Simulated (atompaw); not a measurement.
W: PAW (atompaw) pseudisation with PBE, scalar-relativistic reference atom.

The input file (atompaw 4.2.0.5):

```
W 74
GGA-PBE scalarrelativistic loggrid 2001 logderivrange -5 5 251
6 6 5 4 0 0
6 0 1
6 1 0
5 2 5
0 0 0
c
c
c
c
c
v
c
c
c
v
v
c
c
v
c
2
2.50 2.15 2.05 1.75
y
0.45
n
n
y
4.65
n
modrrkj vanderbiltortho besselshape
bessel
2.50
2.50
1.95
2.50
2.50
1.65
PWSCFOUT
UPFDX 0.0125d0 UPFXMIN -7.d0 UPFZMESH 74.d0
END
```

Command:

```bash
atompaw < W.input > W.log
```

Resulting log (summary file):

```
[... start of the log left out ...]
   Valence                  :     -719.53474710181627

 PAW parameters:
       lmax =            2
         rc =    2.5169772782546964
        irc =         1495
   rc_shape =    2.1507749952686330
    rc_vloc =    2.0502777903466405
    rc_core =    1.7519744698074742
   Vloc: truncated form - Vps(r)=A.sin(qr)/r for r<rc
   Projector type: modified RKKJ projectors + Vanderbilt ortho.
   Bessel compensation charge shape zeroed at   2.1508E+00

 Number of basis functions     6
 No.   n  nodes  l      Energy         Cp coeff         Occ
  1    6    5    0   -0.3781877E+00 -0.2835989E+01  0.1000000E+01
  2  999    6    0    0.4500000E+00  0.1283285E+01  0.0000000E+00
  3    5    3    1   -0.3043371E+01 -0.1335938E+01  0.6000000E+01
  4    6    4    1   -0.8388873E-01 -0.1256769E+03  0.0000000E+00
  5    5    2    2   -0.2438378E+00  0.2134522E+01  0.5000000E+01
  6  999    3    2    0.4650000E+01  0.6982590E-02  0.0000000E+00

 Eigenvalues of overlap operator (in the basis of projectors):
    1       -2.98546910E-01
    2        2.41371250E-02
    3        1.37035818E+00
    4        2.35629237E+00
    5        4.24424097E+00
    6        2.93276541E+02

The overlap operator has at least one negative eigenvalue!
It might be not positive definite...
Program is stopping.
This probably means that your projectors are too similar
or that your PAW basis is incomplete.
Advice: try to change your input parameters (f.i. : reference energies).
```

The run stopped because the overlap operator built from these waves and projectors is not positive definite.

The run took about 9.3 s on one core of a shared server CPU.
